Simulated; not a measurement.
Input (wB97M-V/def2-TZVPD):

Input:
```yaml
crystal:
  periodic: [false, false, false]
  atoms:
    - {symbol: N, position_ang: [-0.99925183, -0.58404635, 0.01476071]}
    - {symbol: N, position_ang: [0.98020722, -0.61545350, 0.01558941]}
    - {symbol: O, position_ang: [-1.20182693, 0.54398221, -0.01378481]}
    - {symbol: O, position_ang: [1.21849096, 0.50558016, -0.01277155]}
basis:
  gaussian:
    orbitals: def2-TZVPD
hamiltonian:
  xc: {name: wB97M-V}
output: {forces: true}
```

Output:

```
Functional definition: wB97M-V
integrals: 0.07 GiB planned
726 factors; their error is unknown
integrals: 0.10 GiB planned
182 factors; integrals over basis functions are off by at most 3.1e-5 eV
mean field: 0.67 GiB planned
mean field evaluation 1: about -7068.8179 eV, gradient 3.0e1 eV
mean field evaluation 2: about -7067.6907 eV, gradient 4.2e1 eV
mean field evaluation 4: about -7070.2049 eV, gradient 7.7e-1 eV
mean field evaluation 8: about -7070.2189 eV, gradient 3.8e-1 eV
mean field evaluation 16: about -7070.2190 eV, gradient 2.1e-5 eV
mean field -7070.21904167 eV, -259.8257574147 hartree, gradient 2.1e-5 eV, S^2 0.000000; 0 other end points of the search recorded, 0 dependent functions left out
the calculation of the forces begins
reference -7070.21909923 eV, -259.8257595300 hartree; 15, 15 occupied and 139, 139 virtual orbitals, 726 factors
Total energy: -7070.21909923 eV, -259.8257595300 hartree
Atom 0 at    -0.999252    -0.584046     0.014761 Å, force     0.573646     0.279484    -0.007062 eV/Å
Atom 1 at     0.980207    -0.615453     0.015589 Å, force    -0.564485     0.297542    -0.007538 eV/Å
Atom 2 at    -1.201827     0.543982    -0.013785 Å, force     0.169157    -0.291270     0.007373 eV/Å
Atom 3 at     1.218491     0.505580    -0.012772 Å, force    -0.178319    -0.285757     0.007227 eV/Å
Dipole moment:    -0.000092    -0.005815     0.000147 e Å
```
